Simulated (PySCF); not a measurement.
## Telling isomers of C5H9ClOSi apart by NMR

- σ from GIAO-PBE0/pcSseg-1
- geometry from GFN2-xTB
- run in PySCF 2.14
- a single conformation, no relativistic terms, no solvent model, equivalent nuclei averaged

Referencing at the same level of theory: ¹H (σ = 31.72 ppm) and ¹³C (σ = 186.93 ppm) against TMS. Where no couplings were computed, multiplicities follow the n + 1 count of equivalent neighbours, and m marks all less simple cases (inequivalent or close neighbours, rings, F or P nearby). Shifts are as computed. Against solution values, carbons near 30 ppm lie about +3 ppm off and those near 130 ppm about +5 ppm; carbons on Cl a further +6 ppm. Of 1211 compounds with measured shifts, 218 miss one by over three times the rms of a fit or turn the order of signals round; such compounds aren't used in these exercises. Carbons bonded to Cl come out too deshielded.

(1) Tabulate the signals of `C#C[Si@@H](Cl)[C@@H](C)OC`, `C=CCC(=O)[SiH2]CCl`, `CC/C(=C/[SiH3])C(=O)Cl`, `O=C(Cl)[C@H]1C[C@H]([SiH3])C1` and their relative energies.

(2) What is the quickest way to tell C#C[Si@@H](Cl)[C@@H](C)OC from CC/C(=C/[SiH3])C(=O)Cl?

(3) What is the quickest way to tell CC/C(=C/[SiH3])C(=O)Cl from O=C(Cl)[C@H]1C[C@H]([SiH3])C1?

(4) What is the quickest way to tell C#C[Si@@H](Cl)[C@@H](C)OC from C=CCC(=O)[SiH2]CCl?

Results:

(1) 
```tsv
SMILES	carbon types	δC	δH	E rel. (kcal/mol)
C#C[Si@@H](Cl)[C@@H](C)OC	1×C 2×CH 2×CH3	105.4, 87.7, 77.9, 59.7, 16.7	5.14 (m, 1H), 3.50 (s, 3H), 3.25 (m, 1H), 2.13 (d, 1H), 1.45 (d, 3H)	8.2
C=CCC(=O)[SiH2]CCl	1×C 1×CH 3×CH2	241.2, 138.7, 131.3, 61.7, 28.3	5.83 (m, 1H), 5.75 (m, 1H), 5.73 (m, 1H), 4.60 (t, 2H), 3.41 (d, 2H), 3.18 (t, 2H)	14.8
CC/C(=C/[SiH3])C(=O)Cl	2×C 1×CH 1×CH2 1×CH3	182.2, 166.4, 160.4, 35.0, 18.9	7.59 (q, 1H), 4.21 (d, 3H), 2.74 (q, 2H), 1.28 (t, 3H)	0.0
O=C(Cl)[C@H]1C[C@H]([SiH3])C1	1×C 2×CH 2×CH2	186.2, 46.4, 28.5, 8.8	3.88 (d, 3H), 3.48 (m, 1H), 2.78 (m, 2H), 2.02 (m, 2H), 1.73 (m, 1H)	2.4
```

Energies are electronic energies at PBE0/pcSseg-1 on these geometries, without zero-point or thermal terms, each for the one conformer computed, which needn't be the lowest.

(2) Both give the same number of carbon signals, but DEPT or the intensities differ. The first has a terminal alkyne carbon (CH) at 105.4 ppm, the second a carbonyl carbon (C) at 182.2 ppm. In the proton spectra the most deshielded non-exchanging signals are 5.14 (m, 1H) and 7.59 (q, 1H).

(3) Count the carbon signals: 5 against 4. The first has a β carbon of a C=C–C=O unit (CH) at 166.4 ppm, the second an sp3 CH α to a carbonyl at 46.4 ppm. Their most deshielded carbons lie at 182.2 and 186.2 ppm. In the proton spectra the most deshielded non-exchanging signals are 7.59 (q, 1H) and 3.88 (d, 3H).

(4) Both give the same number of carbon signals, but DEPT or the intensities differ. The first has an alkyne carbon (C) at 87.7 ppm, the second a carbonyl carbon (C) at 241.2 ppm. Their most deshielded carbons lie at 105.4 and 241.2 ppm. In the proton spectra the most deshielded non-exchanging signals are 5.14 (m, 1H) and 5.83 (m, 1H).

Timing: 4 timed runs behind this (PBE0/pcSseg-1 NMR shielding; inputs of 17 atoms) took 33 to 95 s of wall time each, on one thread of Arm Neoverse V1 or Arm Neoverse V2 (where recorded). Some hosts were shared with other jobs, which can slow a run.
